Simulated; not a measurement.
All-electron atom: Pa III in [Hg] 5f2 6p5.5 6d1 7s0.5 (fractional occupations, a model configuration).

Calculated with a radial shooting solver on a logarithmic mesh with Libxc functionals: Dirac Kohn-Sham, exchange-only LDA, spin-unpolarised, spherical densities, point nucleus; open shells fill j = l - 1/2 first.

Energy parts (hartree):
part                   energy
total             -27277.6663
kinetic            33277.8275
electron-nucleus  -70262.4786
Hartree            10152.1443
exchange            -445.1595

Orbitals (lengths in bohr, moments of r in powers of bohr; r(max) is where P^2 peaks):
[
 {"orbital": "1s1/2", "occ.": "2", "eigenvalue (hartree)": "-4142.442", "r(max)": "0.008278"},
 {"orbital": "2s1/2", "occ.": "2", "eigenvalue (hartree)": "-770.8078", "r(max)": "0.04936"},
 {"orbital": "2p1/2", "occ.": "2", "eigenvalue (hartree)": "-743.0449", "r(max)": "0.03532"},
 {"orbital": "2p3/2", "occ.": "4", "eigenvalue (hartree)": "-609.8741", "r(max)": "0.04414"},
 {"orbital": "3s1/2", "occ.": "2", "eigenvalue (hartree)": "-194.1304", "r(max)": "0.1393"},
 {"orbital": "3p1/2", "occ.": "2", "eigenvalue (hartree)": "-181.5229", "r(max)": "0.1290"},
 {"orbital": "3p3/2", "occ.": "4", "eigenvalue (hartree)": "-150.9339", "r(max)": "0.1466"},
 {"orbital": "3d3/2", "occ.": "4", "eigenvalue (hartree)": "-130.8803", "r(max)": "0.1127"},
 {"orbital": "3d5/2", "occ.": "6", "eigenvalue (hartree)": "-124.6372", "r(max)": "0.1174"},
 {"orbital": "4s1/2", "occ.": "2", "eigenvalue (hartree)": "-49.39180", "r(max)": "0.3102"},
 {"orbital": "4p1/2", "occ.": "2", "eigenvalue (hartree)": "-43.73966", "r(max)": "0.3062"},
 {"orbital": "4p3/2", "occ.": "4", "eigenvalue (hartree)": "-35.80146", "r(max)": "0.3406"},
 {"orbital": "4d3/2", "occ.": "4", "eigenvalue (hartree)": "-26.77246", "r(max)": "0.3285"},
 {"orbital": "4d5/2", "occ.": "6", "eigenvalue (hartree)": "-25.30888", "r(max)": "0.3384"},
 {"orbital": "4f5/2", "occ.": "6", "eigenvalue (hartree)": "-13.44165", "r(max)": "0.2884"},
 {"orbital": "4f7/2", "occ.": "8", "eigenvalue (hartree)": "-13.06440", "r(max)": "0.2928"},
 {"orbital": "5s1/2", "occ.": "2", "eigenvalue (hartree)": "-11.24949", "r(max)": "0.6469"},
 {"orbital": "5p1/2", "occ.": "2", "eigenvalue (hartree)": "-9.07429", "r(max)": "0.6666"},
 {"orbital": "5p3/2", "occ.": "4", "eigenvalue (hartree)": "-7.21593", "r(max)": "0.7392"},
 {"orbital": "5d3/2", "occ.": "4", "eigenvalue (hartree)": "-4.04149", "r(max)": "0.8031"},
 {"orbital": "5d5/2", "occ.": "6", "eigenvalue (hartree)": "-3.76827", "r(max)": "0.8274"},
 {"orbital": "5f5/2", "occ.": "2", "eigenvalue (hartree)": "-0.57236", "r(max)": "1.104"},
 {"orbital": "5f7/2", "occ.": "0", "eigenvalue (hartree)": "-0.54550", "r(max)": "1.126"},
 {"orbital": "6s1/2", "occ.": "2", "eigenvalue (hartree)": "-2.15408", "r(max)": "1.383"},
 {"orbital": "6p1/2", "occ.": "2", "eigenvalue (hartree)": "-1.52831", "r(max)": "1.512"},
 {"orbital": "6p3/2", "occ.": "3.5", "eigenvalue (hartree)": "-1.21958", "r(max)": "1.705"},
 {"orbital": "6d3/2", "occ.": "1", "eigenvalue (hartree)": "-0.52734", "r(max)": "2.292"},
 {"orbital": "6d5/2", "occ.": "0", "eigenvalue (hartree)": "-0.50319", "r(max)": "2.383"},
 {"orbital": "7s1/2", "occ.": "0.5", "eigenvalue (hartree)": "-0.53614", "r(max)": "3.253"}
]

The highest occupied level is 6d3/2 at -14.350 eV. The configuration is held as typed, so some empty levels lie below it. The density falls to 0.001 e/bohr^3 at r = 4.39 bohr.

Timing: the run behind this needed 0.22 s on one thread (processor not recorded).
